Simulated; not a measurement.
Relaxation path of trisilylamine (intended: SMILES [SiH3]N([SiH3])[SiH3]) (torsions set: Si1-N2-Si3-H8 = 90 deg, Si1-N2-Si4-H11 = 120 deg). Method: PBE0/def2-TZVP, restricted.

```xyz
13

Si     0.2909     1.6486     0.4634
N      0.0255     0.0354    -0.1457
Si    -1.6063    -0.5051    -0.4456
Si     1.3141    -1.1365    -0.0448
H     -0.6655     2.5300    -0.2014
H      0.0957     1.7002     1.9153
H      1.6643     2.0201     0.1316
H     -1.9350    -0.1609    -1.8272
H     -1.6301    -1.9517    -0.2469
H     -2.5454     0.1475     0.4739
H      0.9011    -2.2933     0.7580
H      1.6311    -1.5577    -1.4072
H      2.4598    -0.4767     0.5769
```
Charge 0, spin multiplicity 1.

Energy above the end point at the optimiser's evaluations (trial steps that it rejected included):

```
evaluation | kcal/mol
        1 | ############################## 2.94
        2 | ######## 0.75
        3 | ###### 0.56
        4 | #### 0.38
        5 | ### 0.31
        6 | ### 0.26
        7 | # 0.12
        8 | # 0.06
        9 |  0.03
       10 |  0.01
       11 |  0.00
       12 |  0.00
       13 |  0.00
       14 |  0.00
```

Distances along the way (Å):

```tsv
evaluation	Si3–H9	Si1–H5	Si4–H13
1	1.46	1.46	1.46
3	1.49	1.49	1.49
6	1.49	1.49	1.49
8	1.49	1.49	1.49
11	1.49	1.49	1.49
14	1.49	1.49	1.49
```

Outcome: the intended bonds are there; minimum (C3h).
